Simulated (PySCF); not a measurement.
The PySCF input:
```python
from pyscf import gto, scf, dft

mol = gto.Mole()
mol.atom = '''
    C    -0.14951409    1.22743807   -0.21133895
    C     1.03239784    0.53846414    0.46684740
    C     0.84322136   -0.90563503    0.00313845
    O    -0.55256836   -1.10617076   -0.15121029
    C    -1.22416573    0.14359317   -0.11991759
    H    -0.45054046    2.14977571    0.27968171
    H     0.08631535    1.43951081   -1.25488009
    H     1.99653334    0.94504278    0.17083741
    H     0.93514390    0.60330060    1.55126604
    H     1.22175649   -1.64089471    0.71825128
    H     1.33785285   -1.07121204   -0.96464259
    H    -1.78029510    0.22418567    0.82463701
    H    -1.93785576    0.17649535   -0.94784448
'''
mol.basis = 'sto-3g'
mol.verbose = 3
mol.build()

mf = dft.RKS(mol)
mf.xc = 'lda,vwn'
mf.kernel()
```

### Question
What is the computed Mulliken (on the basis functions themselves) charges in atom order (SVWN5/STO-3G in PySCF)?

### Answer
C1 -0.19, C2 -0.19, C3 -0.09, O4 -0.20, C5 -0.09, H6 0.10, H7 0.10, H8 0.10, H9 0.10, H10 0.10, H11 0.09, H12 0.09, H13 0.10

### Question
What is the computed nuclear repulsion energy (SVWN5/STO-3G)?

### Answer
191.3715 Eh

### Question
Predict the number of basis functions from SVWN5/STO-3G.

### Answer
33

### Question
Give the HOMO energy at the level SVWN5/STO-3G.

### Answer
-1.37 eV

### Question
What is the computed total energy (SVWN5/STO-3G)?

### Answer
-227.5054 Eh

### Question
Predict the dipole moment from SVWN5/STO-3G.

### Answer
1.47 D
